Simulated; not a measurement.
Start from `CO[SiH](N)F` and change one atom or group to get `CN[SiH](F)OC`.

PBE0-D4/def2-TZVP geometries, multiplicity 1. Each molecule was computed in one conformer, which needn't be the lowest.

```tsv
property	`CO[SiH](N)F`
LUMO energy (ωB97M-V/def2-TZVPP) / eV	2.39
HOMO–LUMO gap (B3LYP/def2-TZVPP) / eV	8.29
LUMO energy (PBE/def2-TZVPP) / eV	0.15
HOMO energy (ωB97M-V/def2-TZVPP) / eV	-10.35
HOMO–LUMO gap (ωB97M-V/def2-TZVPP) / eV	12.74
LUMO energy (PBE0/def2-TZVPP) / eV	0.99
```

(1) What does the change do to each property? (Best estimate.)

Answers

(1) The calculation gave: 
| property | `CN[SiH](F)OC` | shift |
| --- | --- | --- |
| LUMO energy (ωB97M-V/def2-TZVPP) / eV | 2.51 | 0.12 |
| HOMO–LUMO gap (B3LYP/def2-TZVPP) / eV | 7.63 | -0.66 |
| LUMO energy (PBE/def2-TZVPP) / eV | 0.18 | 0.03 |
| HOMO energy (ωB97M-V/def2-TZVPP) / eV | -9.53 | 0.82 |
| HOMO–LUMO gap (ωB97M-V/def2-TZVPP) / eV | 12.04 | -0.70 |
| LUMO energy (PBE0/def2-TZVPP) / eV | 1.02 | 0.03 |

The zero-point energy changes by 75.8 kJ/mol with +9 modes.

B3LYP here is the variant with VWN-RPA as its local correlation; programs differ in this.

Positive LUMOs are unbound, so they and the gaps depend on the basis.

Wall-clock times of runs on species here: PBE0-D4/def2-TZVP vibrational analysis (2 runs), 87 to 93 s each. They ran on 2 to 4 threads of AMD EPYC 7R13 (where recorded), plus one NVIDIA H100 GPU for one of the runs. Some shared hosts and GPUs; development build.
